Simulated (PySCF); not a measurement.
PySCF job for C3H4FNSi, SMILES F[Si@H]1C=CC=N1, CAM-B3LYP/def2-TZVP. Coordinates come from a ωB97X-D3(BJ)/def2-SVP optimisation. The structure was generated by enumeration; whether it is a known compound was not checked.

```python
import numpy as np
from pyscf import gto, scf, dft, lo
from pyscf.data import radii
from pyscf.prop.polarizability import rks as pol

mol = gto.M(
    atom='''
    F     1.98116937    0.16646884   -0.66105977
    Si    0.76027485   -0.14305917    0.36217437
    C    -0.46685032    1.26688175    0.51716423
    C    -1.62817333    0.74093740    0.08967440
    C    -1.51973246   -0.69815598   -0.37317138
    N    -0.39228429   -1.29522901   -0.33543733
    H     1.35582161   -0.63429531    1.62518909
    H    -0.37947558    2.29196783    0.88392655
    H    -2.58944645    1.26632482    0.05639168
    H    -2.42674490   -1.21076424   -0.74035268
    ''',
    basis='def2-TZVP',
    charge=0,
    spin=0,
    max_memory=1600,
    verbose=4,
)
mf = dft.RKS(mol, xc='cam-b3lyp').density_fit(auxbasis='def2-universal-jkfit')
mf.grids.level = 3
mf.conv_tol = 1e-10
mf.max_cycle = 100
mf.kernel()
mf.analyze()

# [left out here: the lines that compute and print the populations, bond orders and multipoles]
```

Output:

```
[...]
MO #162 energy= 3.42527781516871   occ= 0
MO #163 energy= 3.46201201848757   occ= 0
MO #164 energy= 3.48389971793074   occ= 0
MO #165 energy= 3.54258619980236   occ= 0
MO #166 energy= 3.59705609591951   occ= 0
MO #167 energy= 3.6724899319829    occ= 0
MO #168 energy= 3.71262409527865   occ= 0
MO #169 energy= 3.73567106966952   occ= 0
MO #170 energy= 3.81035428629188   occ= 0
MO #171 energy= 3.86594461205119   occ= 0
MO #172 energy= 3.94730098073899   occ= 0
MO #173 energy= 4.00440593119813   occ= 0
MO #174 energy= 4.0360947283469    occ= 0
MO #175 energy= 4.07873157781454   occ= 0
MO #176 energy= 4.14814927854709   occ= 0
MO #177 energy= 4.18821640202802   occ= 0
MO #178 energy= 4.22945686108092   occ= 0
MO #179 energy= 4.2675414895185    occ= 0
MO #180 energy= 4.38772100645281   occ= 0
MO #181 energy= 4.44766025557112   occ= 0
MO #182 energy= 4.56103281950778   occ= 0
MO #183 energy= 4.56613445594928   occ= 0
MO #184 energy= 4.71218955068908   occ= 0
MO #185 energy= 4.76266216354729   occ= 0
MO #186 energy= 4.84485524206544   occ= 0
MO #187 energy= 4.92070869966557   occ= 0
MO #188 energy= 4.94830596456423   occ= 0
MO #189 energy= 4.96772171311502   occ= 0
MO #190 energy= 5.07671401983826   occ= 0
MO #191 energy= 5.32994209808237   occ= 0
MO #192 energy= 5.37742636502503   occ= 0
MO #193 energy= 5.45439926658214   occ= 0
MO #194 energy= 5.51811900374906   occ= 0
MO #195 energy= 5.65480415603177   occ= 0
MO #196 energy= 6.27159165589723   occ= 0
MO #197 energy= 6.53933743829991   occ= 0
MO #198 energy= 6.58751481343019   occ= 0
MO #199 energy= 6.9454284597434    occ= 0
MO #200 energy= 6.94649766000014   occ= 0
MO #201 energy= 6.96811644278817   occ= 0
MO #202 energy= 6.97519253100637   occ= 0
MO #203 energy= 7.00704027769312   occ= 0
MO #204 energy= 7.01666304992412   occ= 0
MO #205 energy= 7.3471200327097    occ= 0
MO #206 energy= 8.3885992104448    occ= 0
MO #207 energy= 8.40328814979766   occ= 0
MO #208 energy= 8.64948950905099   occ= 0
MO #209 energy= 8.65220049700581   occ= 0
MO #210 energy= 8.83293782917779   occ= 0
MO #211 energy= 11.7473761925053   occ= 0
MO #212 energy= 22.0528975173818   occ= 0
MO #213 energy= 22.5858870362973   occ= 0
MO #214 energy= 22.6814271024757   occ= 0
MO #215 energy= 32.0960813160428   occ= 0
MO #216 energy= 56.9607174363453   occ= 0
 ** Mulliken pop on meta-lowdin orthogonal AOs  **
 ** Mulliken pop  **
pop of  0 F 1s            1.99996
pop of  0 F 2s            1.83984
pop of  0 F 3s            0.00170
pop of  0 F 4s            0.00052
pop of  0 F 5s            0.00005
pop of  0 F 2px           1.84750
pop of  0 F 2py           1.92004
pop of  0 F 2pz           1.87097
pop of  0 F 3px           0.00163
pop of  0 F 3py           0.00217
pop of  0 F 3pz           0.00192
pop of  0 F 4px           0.00071
pop of  0 F 4py           0.00019
pop of  0 F 4pz           0.00052
pop of  0 F 3dxy          0.00125
pop of  0 F 3dyz          0.00092
pop of  0 F 3dz^2         0.00133
pop of  0 F 3dxz          0.00331
pop of  0 F 3dx2-y2       0.00155
pop of  0 F 4dxy          0.00020
pop of  0 F 4dyz          0.00015
pop of  0 F 4dz^2         0.00020
pop of  0 F 4dxz          0.00060
pop of  0 F 4dx2-y2       0.00026
pop of  0 F 4f-3          0.00003
pop of  0 F 4f-2          0.00005
pop of  0 F 4f-1          0.00001
pop of  0 F 4f+0          0.00003
pop of  0 F 4f+1          0.00007
pop of  0 F 4f+2          0.00008
pop of  0 F 4f+3          0.00003
pop of  1 Si 1s           1.99999
pop of  1 Si 2s           1.99964
pop of  1 Si 3s           0.93711
pop of  1 Si 4s           0.00828
pop of  1 Si 5s           0.00047
pop of  1 Si 2px          1.99984
pop of  1 Si 2py          1.99985
pop of  1 Si 2pz          1.99984
pop of  1 Si 3px          0.51584
pop of  1 Si 3py          0.61975
pop of  1 Si 3pz          0.62878
pop of  1 Si 4px          0.01290
pop of  1 Si 4py          0.01337
pop of  1 Si 4pz          0.01250
pop of  1 Si 5px          0.00201
pop of  1 Si 5py          0.00135
pop of  1 Si 5pz          0.00118
pop of  1 Si 6px          0.00018
pop of  1 Si 6py          0.00012
pop of  1 Si 6pz          0.00012
pop of  1 Si 3dxy         0.01252
pop of  1 Si 3dyz         0.01018
pop of  1 Si 3dz^2        0.01330
pop of  1 Si 3dxz         0.00962
pop of  1 Si 3dx2-y2      0.00807
pop of  1 Si 4dxy         0.00370
pop of  1 Si 4dyz         0.00181
pop of  1 Si 4dz^2        0.00205
pop of  1 Si 4dxz         0.00415
pop of  1 Si 4dx2-y2      0.00271
pop of  1 Si 4f-3         0.00091
pop of  1 Si 4f-2         0.00106
pop of  1 Si 4f-1         0.00039
pop of  1 Si 4f+0         0.00043
pop of  1 Si 4f+1         0.00138
pop of  1 Si 4f+2         0.00063
pop of  1 Si 4f+3         0.00057
pop of  2 C 1s            1.99989
pop of  2 C 2s            1.07197
pop of  2 C 3s            0.00325
pop of  2 C 4s            0.00177
pop of  2 C 5s            0.00021
pop of  2 C 2px           1.15461
pop of  2 C 2py           1.14173
pop of  2 C 2pz           0.97589
pop of  2 C 3px           0.00401
pop of  2 C 3py           0.00269
pop of  2 C 3pz           0.00400
pop of  2 C 4px           0.00113
pop of  2 C 4py           0.00096
pop of  2 C 4pz           0.00042
pop of  2 C 3dxy          0.00247
pop of  2 C 3dyz          0.00141
pop of  2 C 3dz^2         0.00215
pop of  2 C 3dxz          0.00079
pop of  2 C 3dx2-y2       0.00096
pop of  2 C 4dxy          0.00026
pop of  2 C 4dyz          0.00028
pop of  2 C 4dz^2         0.00025
pop of  2 C 4dxz          0.00022
pop of  2 C 4dx2-y2       0.00064
pop of  2 C 4f-3          0.00069
pop of  2 C 4f-2          0.00017
pop of  2 C 4f-1          0.00040
pop of  2 C 4f+0          0.00045
pop of  2 C 4f+1          0.00027
pop of  2 C 4f+2          0.00038
pop of  2 C 4f+3          0.00028
pop of  3 C 1s            1.99989
pop of  3 C 2s            1.01332
pop of  3 C 3s            0.00352
pop of  3 C 4s            0.00030
pop of  3 C 5s            0.00006
pop of  3 C 2px           1.09216
pop of  3 C 2py           1.02154
pop of  3 C 2pz           0.97272
pop of  3 C 3px           0.00351
pop of  3 C 3py           0.00438
pop of  3 C 3pz           0.00268
pop of  3 C 4px           0.00092
pop of  3 C 4py           0.00043
pop of  3 C 4pz           0.00037
pop of  3 C 3dxy          0.00121
pop of  3 C 3dyz          0.00074
pop of  3 C 3dz^2         0.00158
pop of  3 C 3dxz          0.00131
pop of  3 C 3dx2-y2       0.00163
pop of  3 C 4dxy          0.00063
pop of  3 C 4dyz          0.00015
pop of  3 C 4dz^2         0.00021
pop of  3 C 4dxz          0.00014
pop of  3 C 4dx2-y2       0.00027
pop of  3 C 4f-3          0.00085
pop of  3 C 4f-2          0.00022
pop of  3 C 4f-1          0.00022
pop of  3 C 4f+0          0.00031
pop of  3 C 4f+1          0.00042
pop of  3 C 4f+2          0.00027
pop of  3 C 4f+3          0.00009
pop of  4 C 1s            1.99989
pop of  4 C 2s            0.99794
pop of  4 C 3s            0.00507
pop of  4 C 4s            0.00090
pop of  4 C 5s            0.00015
pop of  4 C 2px           1.02746
pop of  4 C 2py           0.99126
pop of  4 C 2pz           0.87419
pop of  4 C 3px           0.00580
pop of  4 C 3py           0.00835
pop of  4 C 3pz           0.00147
pop of  4 C 4px           0.00159
pop of  4 C 4py           0.00036
pop of  4 C 4pz           0.00024
pop of  4 C 3dxy          0.00197
pop of  4 C 3dyz          0.00146
pop of  4 C 3dz^2         0.00169
pop of  4 C 3dxz          0.00285
pop of  4 C 3dx2-y2       0.00402
pop of  4 C 4dxy          0.00079
pop of  4 C 4dyz          0.00013
pop of  4 C 4dz^2         0.00022
pop of  4 C 4dxz          0.00016
pop of  4 C 4dx2-y2       0.00007
pop of  4 C 4f-3          0.00083
pop of  4 C 4f-2          0.00024
pop of  4 C 4f-1          0.00024
pop of  4 C 4f+0          0.00045
pop of  4 C 4f+1          0.00048
pop of  4 C 4f+2          0.00022
pop of  4 C 4f+3          0.00016
pop of  5 N 1s            1.99992
pop of  5 N 2s            1.45623
pop of  5 N 3s            0.00799
pop of  5 N 4s            0.00217
pop of  5 N 5s            0.00015
pop of  5 N 2px           1.23909
pop of  5 N 2py           1.57950
pop of  5 N 2pz           1.18408
pop of  5 N 3px           0.00348
pop of  5 N 3py           0.01037
pop of  5 N 3pz           0.00446
pop of  5 N 4px           0.00063
pop of  5 N 4py           0.00099
pop of  5 N 4pz           0.00033
pop of  5 N 3dxy          0.00457
pop of  5 N 3dyz          0.00417
pop of  5 N 3dz^2         0.00285
pop of  5 N 3dxz          0.00126
pop of  5 N 3dx2-y2       0.00233
pop of  5 N 4dxy          0.00037
pop of  5 N 4dyz          0.00039
pop of  5 N 4dz^2         0.00035
pop of  5 N 4dxz          0.00025
pop of  5 N 4dx2-y2       0.00012
pop of  5 N 4f-3          0.00051
pop of  5 N 4f-2          0.00015
pop of  5 N 4f-1          0.00010
pop of  5 N 4f+0          0.00015
pop of  5 N 4f+1          0.00023
pop of  5 N 4f+2          0.00007
pop of  5 N 4f+3          0.00010
pop of  6 H 1s            1.10237
pop of  6 H 2s            0.00384
pop of  6 H 3s            0.00091
pop of  6 H 2px           0.00109
pop of  6 H 2py           0.00076
pop of  6 H 2pz           0.00363
pop of  7 H 1s            0.85420
pop of  7 H 2s            0.00468
pop of  7 H 3s            0.00267
pop of  7 H 2px           0.00006
pop of  7 H 2py           0.00071
pop of  7 H 2pz           0.00018
pop of  8 H 1s            0.86805
pop of  8 H 2s            0.00494
pop of  8 H 3s            0.00270
pop of  8 H 2px           0.00061
pop of  8 H 2py           0.00031
pop of  8 H 2pz           0.00010
pop of  9 H 1s            0.87537
pop of  9 H 2s            0.00550
pop of  9 H 3s            0.00297
pop of  9 H 2px           0.00058
pop of  9 H 2py           0.00054
pop of  9 H 2pz           0.00017
 [note: PySCF takes these on meta-Lowdin orbitals]
 ** Mulliken atomic charges  **
charge of    0F =     -0.49779
charge of    1Si =      1.17340
charge of    2C =     -0.37462
charge of    3C =     -0.12604
charge of    4C =      0.06936
charge of    5N =     -0.50736
charge of    6H =     -0.11260
charge of    7H =      0.13749
charge of    8H =      0.12328
charge of    9H =      0.11488
Dipole moment(X, Y, Z, Debye): -2.28368,  1.83099,  1.32455
Mulliken charges [-0.3268  0.6873 -0.2795 -0.1271 -0.0316 -0.2854 -0.0496  0.1454  0.1356
  0.1317] spin [0. 0. 0. 0. 0. 0. 0. 0. 0. 0.]
lowdin charges [-0.0034  0.2204 -0.2181 -0.1635 -0.2094 -0.0008 -0.0347  0.1375  0.1394
  0.1325] spin [0. 0. 0. 0. 0. 0. 0. 0. 0. 0.]
meta_lowdin charges [-0.4978  1.1734 -0.3746 -0.126   0.0694 -0.5074 -0.1126  0.1375  0.1233
  0.1149] spin [0. 0. 0. 0. 0. 0. 0. 0. 0. 0.]
IAO charges [-0.5285  1.3565 -0.4547 -0.1637  0.0592 -0.5819 -0.1496  0.1669  0.1526
  0.1431] spin [0. 0. 0. 0. 0. 0. 0. 0. 0. 0.]
bond order F1-Si2: Mayer 1.088, Wiberg (Lowdin) 1.688
bond order Si2-C3: Mayer 0.921, Wiberg (Lowdin) 1.031
bond order Si2-C4: Mayer 0.081, Wiberg (Lowdin) 0.318
bond order C3-C4: Mayer 1.877, Wiberg (Lowdin) 2.040
bond order Si2-C5: Mayer 0.094, Wiberg (Lowdin) 0.370
bond order C3-C5: Mayer -0.008, Wiberg (Lowdin) 0.249
bond order C4-C5: Mayer 0.969, Wiberg (Lowdin) 1.185
bond order Si2-N6: Mayer 1.034, Wiberg (Lowdin) 1.197
bond order C3-N6: Mayer 0.067, Wiberg (Lowdin) 0.133
bond order C4-N6: Mayer -0.008, Wiberg (Lowdin) 0.191
bond order C5-N6: Mayer 1.965, Wiberg (Lowdin) 2.298
bond order Si2-H7: Mayer 0.951, Wiberg (Lowdin) 0.911
bond order C3-H8: Mayer 0.947, Wiberg (Lowdin) 0.864
bond order C4-H8: Mayer -0.001, Wiberg (Lowdin) 0.111
bond order C3-H9: Mayer 0.011, Wiberg (Lowdin) 0.100
bond order C4-H9: Mayer 0.938, Wiberg (Lowdin) 0.848
bond order C5-H10: Mayer 0.950, Wiberg (Lowdin) 0.863
dipole / D [-2.2837  1.831   1.3245] traceless quadrupole (Buckingham) / D A [[ 3.8258 -1.0124  4.4214]
 [-1.0124 -2.3088  0.4193]
 [ 4.4214  0.4193 -1.517 ]]
ESP charges [-0.2872  0.8515 -0.407  -0.1505  0.3656 -0.6251 -0.1184  0.193   0.1318
  0.0462]
Isotropic polarizability 58.2094287703
Polarizability anisotropy 22.6850245798
 [note: both in bohr^3; this anisotropy is taken from the diagonal elements alone and leaves out xy = -1.15, xz = 7.42 and yz = 5.16, so the true, rotation-invariant anisotropy is larger]
```

The run converged.
